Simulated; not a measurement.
Species: Ge26H32 rod of 5 cages (charge 0, multiplicity 1).

Method: PBE-D3(BJ)/def2-SVP. No frequencies were computed at this level.

Input:
```yaml
crystal:
  periodic: [false, false, false]
  atoms:
    - { symbol: Ge, position_ang: [-0.085607, -2.798682, -0.342897] }
    - { symbol: Ge, position_ang: [-1.510661, -4.298162, 0.987609] }
    - { symbol: Ge, position_ang: [-1.470345, -1.470326, -1.9133] }
    - { symbol: Ge, position_ang: [1.338804, -1.338813, 1.040049] }
    - { symbol: Ge, position_ang: [-2.90652, -5.708884, -0.411747] }
    - { symbol: Ge, position_ang: [-2.950484, -2.950448, -3.195096] }
    - { symbol: Ge, position_ang: [-2.877055, -2.877029, 2.438388] }
    - { symbol: Ge, position_ang: [-2.798683, -0.085577, -0.342893] }
    - { symbol: Ge, position_ang: [-0.000011, -0.000006, -3.208109] }
    - { symbol: Ge, position_ang: [0.000009, 0.000005, 2.638465] }
    - { symbol: Ge, position_ang: [2.798681, 0.085576, -0.342912] }
    - { symbol: Ge, position_ang: [-4.352359, -4.35231, -1.796131] }
    - { symbol: Ge, position_ang: [-4.298176, -1.510617, 0.987613] }
    - { symbol: Ge, position_ang: [-1.49303, -1.493021, 3.875751] }
    - { symbol: Ge, position_ang: [-1.338797, 1.338817, 1.040054] }
    - { symbol: Ge, position_ang: [1.470331, 1.470319, -1.913316] }
    - { symbol: Ge, position_ang: [-5.708915, -2.906459, -0.411742] }
    - { symbol: Ge, position_ang: [0.085605, 2.798681, -0.342908] }
    - { symbol: Ge, position_ang: [1.493057, 1.493034, 3.875736] }
    - { symbol: Ge, position_ang: [4.298183, 1.510621, 0.987578] }
    - { symbol: Ge, position_ang: [2.950462, 2.950437, -3.195127] }
    - { symbol: Ge, position_ang: [2.877072, 2.877038, 2.438358] }
    - { symbol: Ge, position_ang: [1.510667, 4.298165, 0.987583] }
    - { symbol: Ge, position_ang: [5.708912, 2.906458, -0.411792] }
    - { symbol: Ge, position_ang: [4.352347, 4.352304, -1.796177] }
    - { symbol: Ge, position_ang: [2.906517, 5.708883, -0.411788] }
    - { symbol: H, position_ang: [0.852296, -3.69294, -1.175899] }
    - { symbol: H, position_ang: [-0.621179, -5.189062, 1.868877] }
    - { symbol: H, position_ang: [2.272264, -2.272278, 1.836925] }
    - { symbol: H, position_ang: [-2.057247, -6.636775, -1.265212] }
    - { symbol: H, position_ang: [-3.709268, -6.690721, 0.42778] }
    - { symbol: H, position_ang: [-2.113711, -3.781118, -4.159765] }
    - { symbol: H, position_ang: [-3.781148, -2.113664, -4.159763] }
    - { symbol: H, position_ang: [-3.761898, -3.761864, 3.334074] }
    - { symbol: H, position_ang: [-3.692933, 0.852337, -1.175891] }
    - { symbol: H, position_ang: [0.830919, -0.830949, -4.181718] }
    - { symbol: H, position_ang: [-0.830948, 0.830935, -4.181715] }
    - { symbol: H, position_ang: [3.692925, -0.852341, -1.175914] }
    - { symbol: H, position_ang: [-5.233568, -5.233508, -2.691325] }
    - { symbol: H, position_ang: [-5.189065, -0.621128, 1.868885] }
    - { symbol: H, position_ang: [-2.348311, -0.680369, 4.840282] }
    - { symbol: H, position_ang: [-0.680385, -2.348313, 4.840279] }
    - { symbol: H, position_ang: [-2.272251, 2.272285, 1.836933] }
    - { symbol: H, position_ang: [-6.636799, -2.057175, -1.265204] }
    - { symbol: H, position_ang: [-6.69076, -3.709199, 0.427786] }
    - { symbol: H, position_ang: [-0.852304, 3.692936, -1.175906] }
    - { symbol: H, position_ang: [0.680419, 2.34833, 4.840266] }
    - { symbol: H, position_ang: [2.348345, 0.680386, 4.840263] }
    - { symbol: H, position_ang: [5.189078, 0.621135, 1.868847] }
    - { symbol: H, position_ang: [3.781119, 2.113649, -4.159796] }
    - { symbol: H, position_ang: [2.113682, 3.781104, -4.159793] }
    - { symbol: H, position_ang: [3.761921, 3.761876, 3.334035] }
    - { symbol: H, position_ang: [0.621192, 5.189069, 1.868855] }
    - { symbol: H, position_ang: [6.690763, 3.7092, 0.427726] }
    - { symbol: H, position_ang: [6.63679, 2.057171, -1.265258] }
    - { symbol: H, position_ang: [5.233549, 5.233499, -2.69138] }
    - { symbol: H, position_ang: [3.709271, 6.690723, 0.427731] }
    - { symbol: H, position_ang: [2.057238, 6.636771, -1.26525] }
basis:
  gaussian: { orbitals: def2-svp }
hamiltonian:
  xc: pbe
  dispersion: d3bj
relax:
  max_steps: 150
  f_tol: 0.02
scf:
  lower_state_search: "off"
```

Output:

```
Functional definition: PBE
these checks for a lower state are left out or cut short: stability, starts, cluster_reference, orbital_swaps, neighbouring_geometries, increment
10982 factors; their error is unknown
mean field evaluation 1: about -1469594.5180 eV, gradient 9.7e1 eV
mean field evaluation 2: about -1469590.6607 eV, gradient 1.1e2 eV
mean field evaluation 4: about -1469605.1636 eV, gradient 9.5e0 eV
mean field evaluation 8: about -1469605.3745 eV, gradient 6.4e-1 eV
mean field evaluation 16: about -1469604.5469 eV, gradient 2.3e-3 eV
mean field -1469604.54687846 eV, -54006.9709640440 hartree, gradient 3.1e-6 eV, S^2 0.000000; 0 other end points of the search recorded, 0 dependent functions left out
reference -1469604.54699541 eV, -54006.9709683417 hartree; 432, 432 occupied and 560, 560 virtual orbitals, 10982 factors
relax step   1: F+E_penalty+E_count = -1469608.49950987 eV  Δ(F+E_penalty+E_count) = +0.000e0 eV  max|allowed force component| = 6.714e-1 eV/Å  Δτ_max = 0.0000 Å  (22 SCF iters, accepted)
these checks for a lower state are left out or cut short: stability, starts, cluster_reference, orbital_swaps, neighbouring_geometries, increment
10982 factors; their error is unknown
mean field evaluation 32: about -1469605.0361 eV, gradient 9.0e-7 eV
mean field -1469605.03608326 eV, -54006.9889419887 hartree, gradient 9.0e-7 eV, S^2 0.000000; 0 other end points of the search recorded, 0 dependent functions left out
reference -1469605.03619838 eV, -54006.9889462195 hartree; 432, 432 occupied and 560, 560 virtual orbitals, 10982 factors
relax step   2: F+E_penalty+E_count = -1469609.00606002 eV  Δ(F+E_penalty+E_count) = -5.066e-1 eV  max|allowed force component| = 3.568e-1 eV/Å  Δτ_max = 0.1946 Å  (27 SCF iters, accepted)
these checks for a lower state are left out or cut short: stability, starts, cluster_reference, orbital_swaps, neighbouring_geometries, increment
10982 factors; their error is unknown
mean field -1469605.17214055 eV, -54006.9939420020 hartree, gradient 1.4e-6 eV, S^2 0.000000; 0 other end points of the search recorded, 0 dependent functions left out
reference -1469605.17225615 eV, -54006.9939462502 hartree; 432, 432 occupied and 560, 560 virtual orbitals, 10982 factors
relax step   3: F+E_penalty+E_count = -1469609.14239658 eV  Δ(F+E_penalty+E_count) = -1.363e-1 eV  max|allowed force component| = 5.001e-2 eV/Å  Δτ_max = 0.0871 Å  (22 SCF iters, accepted)
these checks for a lower state are left out or cut short: stability, starts, cluster_reference, orbital_swaps, neighbouring_geometries, increment
10982 factors; their error is unknown
mean field -1469605.17879007 eV, -54006.9941863674 hartree, gradient 2.7e-6 eV, S^2 0.000000; 0 other end points of the search recorded, 0 dependent functions left out
reference -1469605.17890562 eV, -54006.9941906136 hartree; 432, 432 occupied and 560, 560 virtual orbitals, 10982 factors
relax step   4: F+E_penalty+E_count = -1469609.15326547 eV  Δ(F+E_penalty+E_count) = -1.087e-2 eV  max|allowed force component| = 2.619e-2 eV/Å  Δτ_max = 0.0373 Å  (21 SCF iters, accepted)
these checks for a lower state are left out or cut short: stability, starts, cluster_reference, orbital_swaps, neighbouring_geometries, increment
10982 factors; their error is unknown
mean field -1469605.17853791 eV, -54006.9941771006 hartree, gradient 1.7e-6 eV, S^2 0.000000; 0 other end points of the search recorded, 0 dependent functions left out
reference -1469605.17865335 eV, -54006.9941813430 hartree; 432, 432 occupied and 560, 560 virtual orbitals, 10982 factors
relax step   5: F+E_penalty+E_count = -1469609.15567403 eV  Δ(F+E_penalty+E_count) = -2.409e-3 eV  max|allowed force component| = 3.315e-3 eV/Å  Δτ_max = 0.0259 Å  (22 SCF iters, accepted)
Total energy: -1469609.15578947 eV, -54007.1403383997 hartree
Atom 0 at    -0.018155    -2.834716    -0.377212 Å, force    -0.000090    -0.000525     0.000657 eV/Å
Atom 1 at    -1.439258    -4.266382     1.020268 Å, force     0.000126    -0.000146     0.000426 eV/Å
Atom 2 at    -1.426185    -1.426167    -1.813202 Å, force    -0.000773    -0.000773     0.001183 eV/Å
Atom 3 at     1.408517    -1.408527     1.022664 Å, force     0.000255    -0.000255    -0.001536 eV/Å
Atom 4 at    -2.848411    -5.684960    -0.396781 Å, force    -0.001027     0.000177    -0.002435 eV/Å
Atom 5 at    -2.853888    -2.853853    -3.209404 Å, force     0.000267     0.000267     0.001104 eV/Å
Atom 6 at    -2.840130    -2.840105     2.440451 Å, force    -0.001881    -0.001881     0.003036 eV/Å
Atom 7 at    -2.834716    -0.018125    -0.377208 Å, force    -0.000525    -0.000090     0.000657 eV/Å
Atom 8 at    -0.000011    -0.000006    -3.211817 Å, force     0.000000     0.000000    -0.002701 eV/Å
Atom 9 at     0.000008     0.000005     2.459276 Å, force     0.000000    -0.000000    -0.002111 eV/Å
Atom 10 at     2.834714     0.018123    -0.377227 Å, force     0.000525     0.000091     0.000657 eV/Å
Atom 11 at    -4.272108    -4.272060    -1.801374 Å, force    -0.000846    -0.000847    -0.001823 eV/Å
Atom 12 at    -4.266395    -1.439214     1.020272 Å, force    -0.000146     0.000126     0.000426 eV/Å
Atom 13 at    -1.426069    -1.426060     3.859012 Å, force     0.003315     0.003315     0.001102 eV/Å
Atom 14 at    -1.408510     1.408531     1.022669 Å, force    -0.000255     0.000255    -0.001536 eV/Å
Atom 15 at     1.426172     1.426160    -1.813217 Å, force     0.000773     0.000773     0.001183 eV/Å
Atom 16 at    -5.684990    -2.848350    -0.396776 Å, force     0.000177    -0.001027    -0.002435 eV/Å
Atom 17 at     0.018153     2.834715    -0.377223 Å, force     0.000090     0.000525     0.000657 eV/Å
Atom 18 at     1.426095     1.426073     3.858998 Å, force    -0.003315    -0.003315     0.001102 eV/Å
Atom 19 at     4.266403     1.439219     1.020237 Å, force     0.000146    -0.000126     0.000426 eV/Å
Atom 20 at     2.853866     2.853842    -3.209434 Å, force    -0.000267    -0.000267     0.001104 eV/Å
Atom 21 at     2.840147     2.840114     2.440422 Å, force     0.001881     0.001881     0.003036 eV/Å
Atom 22 at     1.439264     4.266385     1.020242 Å, force    -0.000126     0.000146     0.000426 eV/Å
Atom 23 at     5.684987     2.848349    -0.396825 Å, force    -0.000177     0.001027    -0.002435 eV/Å
Atom 24 at     4.272096     4.272054    -1.801419 Å, force     0.000847     0.000846    -0.001823 eV/Å
Atom 25 at     2.848408     5.684959    -0.396821 Å, force     0.001027    -0.000177    -0.002435 eV/Å
Atom 26 at     0.881309    -3.728691    -1.290502 Å, force    -0.000236    -0.000338    -0.002989 eV/Å
Atom 27 at    -0.529754    -5.152563     1.929871 Å, force     0.000213     0.000339     0.001797 eV/Å
Atom 28 at     2.306026    -2.306040     1.935137 Å, force     0.000102    -0.000102     0.002875 eV/Å
Atom 29 at    -1.952565    -6.584949    -1.298409 Å, force     0.001103    -0.001665     0.000623 eV/Å
Atom 30 at    -3.728168    -6.617264     0.487786 Å, force    -0.001485     0.000012     0.001987 eV/Å
Atom 31 at    -1.958132    -3.739138    -4.126331 Å, force     0.000327     0.001117    -0.001315 eV/Å
Atom 32 at    -3.739167    -1.958085    -4.126329 Å, force     0.001117     0.000327    -0.001315 eV/Å
Atom 33 at    -3.749940    -3.749906     3.327518 Å, force     0.001552     0.001552    -0.001432 eV/Å
Atom 34 at    -3.728684     0.881350    -1.290494 Å, force    -0.000338    -0.000235    -0.002989 eV/Å
Atom 35 at     0.890437    -0.890467    -4.130409 Å, force    -0.000830     0.000830     0.003215 eV/Å
Atom 36 at    -0.890465     0.890453    -4.130405 Å, force     0.000830    -0.000830     0.003215 eV/Å
Atom 37 at     3.728675    -0.881355    -1.290517 Å, force     0.000338     0.000235    -0.002989 eV/Å
Atom 38 at    -5.174133    -5.174074    -2.702545 Å, force     0.000629     0.000629     0.000394 eV/Å
Atom 39 at    -5.152565    -0.529704     1.929878 Å, force     0.000339     0.000213     0.001797 eV/Å
Atom 40 at    -2.313177    -0.531292     4.775942 Å, force     0.001702    -0.000043    -0.001607 eV/Å
Atom 41 at    -0.531308    -2.313181     4.775939 Å, force    -0.000043     0.001702    -0.001607 eV/Å
Atom 42 at    -2.306012     2.306047     1.935145 Å, force    -0.000102     0.000102     0.002875 eV/Å
Atom 43 at    -6.584972    -1.952493    -1.298401 Å, force    -0.001665     0.001104     0.000623 eV/Å
Atom 44 at    -6.617303    -3.728100     0.487793 Å, force     0.000012    -0.001485     0.001987 eV/Å
Atom 45 at    -0.881318     3.728686    -1.290509 Å, force     0.000235     0.000338    -0.002989 eV/Å
Atom 46 at     0.531341     2.313197     4.775927 Å, force     0.000043    -0.001702    -0.001607 eV/Å
Atom 47 at     2.313211     0.531309     4.775924 Å, force    -0.001702     0.000043    -0.001607 eV/Å
Atom 48 at     5.152578     0.529711     1.929841 Å, force    -0.000339    -0.000213     0.001797 eV/Å
Atom 49 at     3.739138     1.958070    -4.126361 Å, force    -0.001117    -0.000327    -0.001315 eV/Å
Atom 50 at     1.958103     3.739124    -4.126358 Å, force    -0.000327    -0.001117    -0.001315 eV/Å
Atom 51 at     3.749963     3.749918     3.327479 Å, force    -0.001552    -0.001552    -0.001432 eV/Å
Atom 52 at     0.529767     5.152570     1.929849 Å, force    -0.000213    -0.000339     0.001797 eV/Å
Atom 53 at     6.617306     3.728102     0.487733 Å, force    -0.000012     0.001485     0.001987 eV/Å
Atom 54 at     6.584963     1.952489    -1.298454 Å, force     0.001665    -0.001104     0.000623 eV/Å
Atom 55 at     5.174114     5.174065    -2.702599 Å, force    -0.000629    -0.000629     0.000394 eV/Å
Atom 56 at     3.728172     6.617266     0.487737 Å, force     0.001485    -0.000012     0.001987 eV/Å
Atom 57 at     1.952555     6.584945    -1.298446 Å, force    -0.001103     0.001665     0.000623 eV/Å
Dipole moment:     0.000000     0.000000     0.013917 e Å
Checks for a lower state left out: stability, starts, cluster_reference, orbital_swaps, neighbouring_geometries, increment
```

Cost: roughly 25 core-minutes.
